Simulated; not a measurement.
C₄H₁₂Al₂Cl₂, singlet, at a GFN2-xTB geometry (such geometries of metal compounds can be far from the true shape); WB97X/STO-3G.

The program was given this input:
Input:
```yaml
crystal:
  periodic: [false, false, false]
  atoms:
    - {symbol: Al, position_ang: [1.59855021, -0.03057342, 0.00463973]}
    - {symbol: Al, position_ang: [-1.61336897, 0.00155528, 0.00472869]}
    - {symbol: Cl, position_ang: [0.00730989, 1.52778200, -0.00386661]}
    - {symbol: C, position_ang: [2.38994334, -0.03138009, 1.82767589]}
    - {symbol: H, position_ang: [3.01198163, -0.91511633, 2.00075804]}
    - {symbol: H, position_ang: [1.65590790, -0.00931276, 2.64193694]}
    - {symbol: H, position_ang: [3.04860191, 0.82815613, 1.98619874]}
    - {symbol: C, position_ang: [2.39136942, -0.04096536, -1.81766362]}
    - {symbol: H, position_ang: [3.03769748, -0.90968650, -1.97628823]}
    - {symbol: H, position_ang: [3.02606840, 0.83393915, -1.98983279]}
    - {symbol: H, position_ang: [1.65737695, -0.05205210, -2.63217812]}
    - {symbol: Cl, position_ang: [-0.02252944, -1.55679699, 0.01129102]}
    - {symbol: C, position_ang: [-2.40511627, 0.01706090, 1.82747850]}
    - {symbol: H, position_ang: [-3.05291727, -0.84874171, 1.99646093]}
    - {symbol: H, position_ang: [-3.03850518, 0.89483573, 1.98887797]}
    - {symbol: H, position_ang: [-1.67145784, 0.01452920, 2.64233703]}
    - {symbol: C, position_ang: [-2.41044237, -0.00295990, -1.81567932]}
    - {symbol: H, position_ang: [-3.06130128, -0.86906598, -1.97091707]}
    - {symbol: H, position_ang: [-1.68028514, -0.01779180, -2.63347751]}
    - {symbol: H, position_ang: [-3.04222996, 0.87439109, -1.98547169]}
basis:
  gaussian:
    orbitals: STO-3G
hamiltonian:
  xc: {name: wB97X}
accuracy: high
```

The log (banner, timings and long lists left out):

```
Functional definition: wB97X
1555 factors; integrals over basis functions are off by at most 6.5e-9 eV
454 factors; integrals over basis functions are off by at most 1.2e-9 eV
mean field evaluation 1: about -42106.7523 eV, gradient 2.5e1 eV
mean field evaluation 2: about -42108.8570 eV, gradient 7.8e0 eV
mean field evaluation 4: about -42109.0259 eV, gradient 4.2e-1 eV
mean field evaluation 8: about -42108.8819 eV, gradient 5.3e-3 eV
mean field evaluation 16: about -42108.8819 eV, gradient 2.5e-7 eV
mean field -42108.88190065 eV, -1547.4728674237 hartree, gradient 2.7e-8 eV, S^2 0.000000; 0 other end points of the search recorded, 0 dependent functions left out
reference -42108.88189743 eV, -1547.4728673052 hartree; 48, 48 occupied and 20, 20 virtual orbitals, 1555 factors
Total energy: -42108.88189743 eV, -1547.4728673052 hartree
```
